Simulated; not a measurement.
## What each rung costs, and what it gives

The pair of Ag⁺ (SMILES [Ag+], atom 1) and CH2F2 (SMILES FCF, atoms 2–6), both closed shells, in one local arrangement (a lower one may exist), relaxed at PBE0-D4/def2-TZVP:

```
atom    x (Å)    y (Å)    z (Å)
 Ag1  -0.0541   0.0889  -2.4877
  F2  -0.2013   1.0773  -0.1953
  C3   0.0131  -0.0214   0.6001
  F4   0.1909  -1.0601  -0.2806
  H5   0.9305   0.1242   1.1679
  H6  -0.8790  -0.2089   1.1956
```

Interaction energies are counterpoise-corrected; the time is that of the whole pair.

Basis: as named in each row; cores frozen in the correlated methods. Filled d shells of the heavier atoms are correlated. Core potentials replace the inner electrons of the atoms past krypton. B3LYP uses VWN-RPA correlation. Extrapolation: Hartree–Fock as exp(−7.88 √X), correlation as X^−2.97.

Times are rough, for one single point on 4 threads of a shared host (Arm Neoverse V1).

The estimate by CCSD(T) at an estimated basis limit (MP2 extrapolated from triple and quadruple zeta, plus CCSD(T) − MP2 in triple zeta) is -0.969 eV.

```json
{"method": "SPW92", "basis": "def2-SVP", "time (s)": "under 1", "interaction energy (eV)": "-1.426", "method less estimate": "-0.456"}
{"method": "PBE-D4", "basis": "def2-SVP", "time (s)": "under 1", "interaction energy (eV)": "-1.132", "method less estimate": "-0.163"}
{"method": "PBE0-D4", "basis": "def2-SVP", "time (s)": "under 1", "interaction energy (eV)": "-1.045", "method less estimate": "-0.076"}
{"method": "PBE-D4", "basis": "def2-TZVPPD", "time (s)": "2", "interaction energy (eV)": "-1.027", "method less estimate": "-0.058"}
{"method": "revPBE-D4", "basis": "def2-TZVPPD", "time (s)": "2", "interaction energy (eV)": "-0.934", "method less estimate": "0.036"}
{"method": "BLYP-D4", "basis": "def2-TZVPPD", "time (s)": "2", "interaction energy (eV)": "-1.039", "method less estimate": "-0.070"}
{"method": "PBE0-D4", "basis": "def2-TZVPPD", "time (s)": "2", "interaction energy (eV)": "-0.960", "method less estimate": "0.009"}
{"method": "HSE06-D4", "basis": "def2-TZVPPD", "time (s)": "2", "interaction energy (eV)": "-0.956", "method less estimate": "0.014"}
{"method": "B3LYP-D4", "basis": "def2-TZVPPD", "time (s)": "3", "interaction energy (eV)": "-1.001", "method less estimate": "-0.032"}
{"method": "wB97M-V", "basis": "def2-SVP", "time (s)": "3", "interaction energy (eV)": "-1.048", "method less estimate": "-0.079"}
{"method": "r2SCAN-D4", "basis": "def2-TZVPPD", "time (s)": "3", "interaction energy (eV)": "-1.103", "method less estimate": "-0.133"}
{"method": "CCSD(T)", "basis": "def2-SVP", "time (s)": "5", "interaction energy (eV)": "-0.874", "method less estimate": "0.095"}
{"method": "B2PLYP", "basis": "def2-TZVPPD", "time (s)": "5", "interaction energy (eV)": "-0.918", "method less estimate": "0.051"}
{"method": "wB97X-V", "basis": "def2-TZVPPD", "time (s)": "6", "interaction energy (eV)": "-0.953", "method less estimate": "0.016"}
{"method": "B97M-V", "basis": "def2-TZVPPD", "time (s)": "8", "interaction energy (eV)": "-1.049", "method less estimate": "-0.079"}
{"method": "wB97M-V", "basis": "def2-TZVPPD", "time (s)": "8", "interaction energy (eV)": "-0.958", "method less estimate": "0.011"}
{"method": "MP2", "basis": "def2-QZVPPD", "time (s)": "11", "interaction energy (eV)": "-0.943", "method less estimate": "0.026"}
{"method": "CCSD(T)", "basis": "def2-TZVPPD", "time (s)": "160", "interaction energy (eV)": "-0.882", "method less estimate": "0.087"}
```

No T1 diagnostic of these runs exceeds 0.013.
